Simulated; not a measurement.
`CC(N)=[Se]` + CH₃NH₂ → dimethylamine + `NC=[Se]` at 600 K and 1 bar (substitution at a C–C bond).

Gas-phase electronic energies from the program, PBE0-D4/def2-TZVP geometries. CCSD(T)/CBS is the MP2 limit (def2-TZVPP, def2-QZVPP) plus CCSD(T) − MP2 in def2-TZVPP, frozen cores. For Se outer-core shells are correlated without core-valence functions, which leaves a few kJ/mol of doubt a bond. Scalar relativity is left out up to krypton. Each species was taken in one conformer, which may not be the lowest.

| species | CCSD(T)/CBS energy (Eh) | H − E (kJ/mol) | S (J/(mol·K)) |
| --- | --- | --- | --- |
| `CC(N)=[Se]` | -2534.51848 | 234.8 | 393.0 |
| CH₃NH₂ | -95.75281 | 199.3 | 283.8 |
| `CNC` | -135.00321 | 284.6 | 333.5 |
| `NC=[Se]` | -2495.24969 | 147.9 | 325.6 |

H − E and S are ideal-gas, rigid-rotor, harmonic terms from PBE0-D4/def2-TZVP, for one conformer and one mirror image of each species. 1 Eh = 2625.50 kJ/mol, R = 8.31446 J/(mol·K).

By hand: ΔE, ΔH, ΔS and ΔG.

ΔE = (-135.00321) + (-2495.24969) − (-2534.51848) − (-95.75281) = 0.01839 Eh = 48.3 kJ/mol. Δ(H − E) = 284.6 + 147.9 − 234.8 − 199.3 = -1.6, so ΔH = 46.7 kJ/mol. ΔS = 333.5 + 325.6 − 393.0 − 283.8 = -17.7 J/(mol·K). ΔG = 46.7 − 600 × (-17.7)/1000 = 57.3 kJ/mol.

By hand: the equilibrium constant, and the temperature at which ΔG would vanish if ΔH and ΔS stayed fixed.

log₁₀ K = −ΔG/(RT ln 10) = -5.0. ΔH and −TΔS have one sign here, so there is no such temperature.

ΔH outweighs TΔS. A doubt of 5 kJ/mol in ΔE shifts log₁₀ K by 0.4 here. Other conformers and mirror images would add mixing entropy, several J/(mol·K) or more a flexible species. Modes under 60 cm⁻¹, often nearly free rotors, make the harmonic entropy too high. These are equilibria of isolated gas molecules and say nothing of rates. Largest T1 diagnostic: 0.017 (customary marks: 0.02 for closed shells, 0.045 for open ones).

Wall-clock times of runs on species here (6 to 10 atoms): PBE0-D4/def2-TZVPP single point (4 runs), 1.1 to 3.3 s each; MP2/def2-QZVPP single point (4 runs), 4.9 to 31 s each; PBE0-D4/def2-TZVP relaxation (4 runs), 4.4 to 63 s each; CCSD(T)/def2-TZVPP single point (4 runs), 7 s to 2 min each; PBE0-D4/def2-TZVP vibrational analysis (4 runs), 25 s to 1.8 min each. They ran on 2 to 4 threads of Arm Neoverse V1 (where recorded). Some hosts were shared, so the times are rough. The program was a development build.
